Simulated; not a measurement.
Reactions of C2H8O2Si (`CC[SiH](O)O`).

Isolated molecules relaxed with PBE0-D4/def2-TZVP; ΔE leaves out vibrations. CCSD(T)/CBS adds triple-zeta CCSD(T) − MP2 to the extrapolated MP2 energy (def2 sets, frozen cores). This one scheme is used for every species, atoms too. DFT in def2-TZVPP. Open shells (•) are unrestricted, without spin–orbit coupling. Spin–orbit coupling would lower the free atoms: a little for C, O, Si. For Br, Ge outer-core shells are correlated without core-valence functions, so the limit isn't a true one: a few kJ/mol of doubt a bond, and 10 to 20 or more in all where bonds break to atoms. Scalar relativity is left out up to krypton. Each species was taken in one conformer, which may not be the lowest.

| reaction | CCSD(T)/CBS(def2) (kcal/mol) |
| --- | --- |
| `CC[SiH](O)O` → `C[Si](C)(O)O` | -13.7 |
| `CC[SiH](O)O` + `[F][AlH][Br]` → `CC[SiH2]O` + `[OH][Al]([F])[Br]` | ? |
| `CC[SiH](O)O` → 2 C• + 8 H• + 2 O• + Si• | 1208.6 |
| `CC[SiH](O)O` + `N[SiH2]F` → `O[SiH](O)N[SiH2]F` + ethane | ? |
| `CC[SiH](O)O` → `COC[SiH2]O` | 63.6 |
| `CC[SiH](O)O` + `O[SiH2][SiH3]` → `O[SiH](O)[SiH3]` + `CC[SiH2]O` | 1.8 |
| `CC[SiH](O)O` + NH₃ → `NC[SiH](O)O` + CH₄ | ? |
| `CC[SiH](O)O` + H–F → `CC[SiH](O)F` + H₂O | -10.5 |
| `CC[SiH](O)O` + `C[S][GeH3]` → `CS[SiH](O)O` + `C[CH2][GeH3]` | -1.9 |
| `CC[SiH](O)O` → `CO[SiH](C)O` | 11.1 |

(1) Fill in the missing values. (Estimate.)

Largest T1 diagnostic: 0.013, for `O[SiH](O)[SiH3]`.

## Answers

(1) The program gave: `CC[SiH](O)O` + `[F][AlH][Br]` → `CC[SiH2]O` + `[OH][Al]([F])[Br]`: -3.6 kcal/mol; `CC[SiH](O)O` + `N[SiH2]F` → `O[SiH](O)N[SiH2]F` + ethane: -19.4 kcal/mol; `CC[SiH](O)O` + NH₃ → `NC[SiH](O)O` + CH₄: +9.0 kcal/mol.

Wall times of runs on species here (2 to 13 atoms): PBE0-D4/def2-TZVPP single point (21 runs), 0.15 to 14 s each on 2 to 4 threads, plus one NVIDIA H100 GPU for 2 of the runs; PBE0-D4/def2-TZVP vibrational analysis (17 runs), 0.8 s to 3.3 min each on 2 to 4 threads, plus one NVIDIA H100 GPU for one of the runs. They ran on various AMD EPYC, Arm Neoverse and Intel Xeon processors (where recorded). Some hosts and some GPUs were shared, and the program was a development build.
